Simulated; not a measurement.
Lr94+, configuration [He] 2s2 2p4 3d1 (not the ground configuration).

Method: scalar-relativistic Kohn-Sham, Wu-Cohen GGA, spin-polarised, spherical densities, point nucleus; open shells are filled with parallel spins first (spin-orbit coupling, left out, can overturn this in heavy ions); computed with a radial shooting solver on a logarithmic mesh with Libxc functionals.

Energy parts (eV):
total: -590705.88
kinetic: 817809.10
electron-nucleus: -1429405.15
Hartree: 25960.99
exchange-correlation: -5070.82

Orbitals (lengths in bohr, moments of r in powers of bohr):
[
 {"orbital": "1s up", "occ.": "1", "eigenvalue (eV)": "-166044.1", "<1/r>": "155.0"},
 {"orbital": "1s down", "occ.": "1", "eigenvalue (eV)": "-165994.7", "<1/r>": "155.0"},
 {"orbital": "2s up", "occ.": "1", "eigenvalue (eV)": "-40952.02", "<1/r>": "37.22"},
 {"orbital": "2s down", "occ.": "1", "eigenvalue (eV)": "-40857.31", "<1/r>": "37.20"},
 {"orbital": "2p up", "occ.": "3", "eigenvalue (eV)": "-34617.15", "<1/r>": "28.60"},
 {"orbital": "2p down", "occ.": "1", "eigenvalue (eV)": "-34515.87", "<1/r>": "28.59"},
 {"orbital": "3s up", "occ.": "0", "eigenvalue (eV)": "-16813.33", "<1/r>": "14.66"},
 {"orbital": "3s down", "occ.": "0", "eigenvalue (eV)": "-16752.62", "<1/r>": "14.64"},
 {"orbital": "3p up", "occ.": "0", "eigenvalue (eV)": "-14980.38", "<1/r>": "12.23"},
 {"orbital": "3p down", "occ.": "0", "eigenvalue (eV)": "-14919.61", "<1/r>": "12.22"},
 {"orbital": "3d up", "occ.": "1", "eigenvalue (eV)": "-14022.65", "<1/r>": "11.22"},
 {"orbital": "3d down", "occ.": "0", "eigenvalue (eV)": "-13957.73", "<1/r>": "11.20"},
 {"orbital": "4d up", "occ.": "0", "eigenvalue (eV)": "-7854.311", "<1/r>": "6.267"},
 {"orbital": "4f up", "occ.": "0", "eigenvalue (eV)": "-7687.607", "<1/r>": "6.076"}
]

The highest occupied level is 3d up at -14022.7 eV. The configuration is held as typed, so some empty levels lie below it. Summed over all electrons, <r^2> = 0.02829 bohr^2, which gives a Langevin (diamagnetic) susceptibility term of -0.0224 x 10^-6 cm^3/mol. The density falls to 0.001 e/bohr^3 at r = 0.35 bohr.

Time and hardware: the calculation behind this took 0.15 s of wall time on one thread (processor not recorded).
